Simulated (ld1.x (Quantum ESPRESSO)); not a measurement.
What the settings do to the PAW potential of chlorine

Base potential:

ld1.x (Quantum ESPRESSO) 7.5 input, shortened:

```
&input
   title='Cl', zed=17., rel=1, dft='PZ', iswitch=3,
   config='[Ne] 3s2 3p4'
 /
 &inputp
   pseudotype=3, lpaw=.true., tm=.true., lloc=-1, rcloc=1.05,
   nlcc=.true., new_core_ps=.true., rcore=0.65,
   which_augfun='PSQ', rmatch_augfun_nc=.true.
 /
4
3S  1  0   2.00   0.00  1.10  1.20  0.0
3S  1  0   0.00   0.65  1.10  1.20  0.0
3P  2  1   4.00   0.00  1.40  1.50  0.0
3P  2  1   0.00   0.20  1.40  1.50  0.0
 &test
   configts(1)='3s2 3p4'
 /
```

Cutoffs, loose and tight: the cutoffs (Ry, on a coarse ladder) from which the occupation-weighted sum of valence levels, in a spherical-Bessel basis at the reference potential, stays within 10 and 1 mRy of its value at 400 Ry. They do not see the model core or the augmentation charge, which bear on the density cutoff. Test errors are all-electron minus pseudo excitation energies from the reference, over the configurations 3s2 3p5; 3s2 3p3; 3s2 3p2; 3s2 3p4.5; 3s2 3p5.3; 3s1 3p5; 3s2 3p1 (two spin-polarised tests are not counted in the largest error). A dash means not determined; rows that change the core or the reference have their own tests.

```csv
change,outcome,"cutoff, loose","cutoff, tight",bound ghosts,largest test error (meV)
base,generated,30 Ry,50 Ry,none,-77
"waves 3s (bound): rcut 0.70, rcutus 0.74 bohr; 3s channel at 0.65 Ry: rcut 0.70, rcutus 0.74 bohr",failed: run_pseudo: Errors in PS-KS equation,–,–,–,–
reference 3s2 3p4.5,generated,30 Ry,50 Ry,none,-87
"wave 3p channel at 0.2 Ry: rcut 1.40, rcutus 1.50 bohr becomes 3p channel at -0.26 Ry: rcut 1.40, rcutus 1.50 bohr",generated,30 Ry,50 Ry,none,-77
"waves 3p (bound): rcut 1.40, rcutus 1.86 bohr; 3p channel at 0.2 Ry: rcut 1.40, rcutus 1.86 bohr",generated,25 Ry,50 Ry,none,-73
"type ultrasoft; local potential all-electron potential smoothed inside 1.40 bohr (lloc = -1); augmentation built from norm-conserving waves at rcut, not smoothed further",generated,30 Ry,50 Ry,none,+119
"augmentation BG, radius 1.20 bohr",failed: new_paw_hamiltonian: negative rho,–,–,–,–
"core [He], valence charge 15; reference 2s2 2p6 3s2 3p4; waves now 2s (bound): rcut 0.60, rcutus 0.75 bohr; 3s (bound): rcut 0.60, rcutus 0.75 bohr; 2p (bound): rcut 0.60, rcutus 0.70 bohr; 3p (bound): rcut 0.60, rcutus 0.70 bohr; local potential all-electron potential smoothed inside 0.55 bohr (lloc = -1); core correction a·sin(br)/r model core, default radius (core density twice the valence density)",failed: new_paw_hamiltonian: negative rho,–,–,–,–
core correction Bessel-smoothed model core inside 0.62 bohr,generated,30 Ry,50 Ry,none,-77
local potential all-electron potential smoothed inside 0.80 bohr (lloc = -1),generated,30 Ry,50 Ry,none,-76
"all radii but the core radius scaled by about 0.90 (s 1.08, p 1.36 bohr, rcut 1.00/1.26); local potential all-electron potential smoothed inside 0.94 bohr (lloc = -1)",failed: run_pseudo: Errors in PS-KS equation,–,–,–,–
local potential all-electron potential smoothed inside 1.15 bohr (lloc = -2),generated,30 Ry,50 Ry,none,-78
```

What comes out with this change to the base: functional PBE?

outcome: generated; cutoff, loose: 30 Ry; cutoff, tight: 50 Ry; bound ghosts: none; largest test error (meV): -67.

Timing: 13 timed runs behind this (4 unconverged or failed) lasted 0.74 to 4.4 s of wall time each (median 2.8 s), on one thread (processor not recorded).
